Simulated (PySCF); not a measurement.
**ThO₂: calculation against measurement**

Isolated ThO₂, optimised in PySCF with density fitting and no spin–orbit coupling; def2 sets carry scalar-relativistic core potentials from Rb on. All levels below give a singlet of C2v symmetry: PBE0/RSC97/def2-TZVP Th–O 1.885 Å (×2), O–Th–O 118.8°; B3LYP/RSC97/def2-TZVP Th–O 1.902 Å (×2), O–Th–O 118.6°; BP86/RSC97/def2-TZVP Th–O 1.906 Å (×2), O–Th–O 117.6°; PBE/RSC97/def2-TZVP Th–O 1.902 Å (×2), O–Th–O 117.6°; PBE0/RSC97/def2-SVP Th–O 1.889 Å (×2), O–Th–O 118.4°.

Formally Th is in oxidation state +4, with 0 electrons left for the f, d and s shells; the Mulliken f population is 0.95.

Measured fundamentals (Jacox, Vibrational and Electronic Energy Levels of Polyatomic Transient Molecules, as compiled in the NIST Chemistry WebBook) beside computed harmonic wavenumbers, in cm⁻¹:

```tsv
mode as compiled	computed symmetry	measured	medium	PBE0/RSC97/def2-TZVP	B3LYP/RSC97/def2-TZVP	BP86/RSC97/def2-TZVP	PBE/RSC97/def2-TZVP	PBE0/RSC97/def2-SVP
a1 sym. stretch	a1	808.4	neon matrix	843	820	805	808	845
b2 asym. stretch	b2	756.7	neon matrix	791	767	754	758	796
```

**Question.** How close does each level come?

**Answer.** Mean absolute differences: PBE0/RSC97/def2-TZVP 4.4 %, B3LYP/RSC97/def2-TZVP 1.4 %, BP86/RSC97/def2-TZVP 0.4 %, PBE/RSC97/def2-TZVP 0.1 %, PBE0/RSC97/def2-SVP 4.8 %. The mean ratio of measured to computed values at PBE/RSC97/def2-TZVP is 0.999. Harmonic values should lie a little above fundamentals; matrices shift bands further, usually down by up to a few per cent.

 Spin–orbit coupling, left out here, can matter for elements this heavy.

Cost: 5 timed runs behind this (inputs of 3 atoms) took 23 to 50 s of wall time each (median 43 s), on 4 threads of Arm Neoverse V2 (where recorded). Some hosts were shared, so the times are rough.
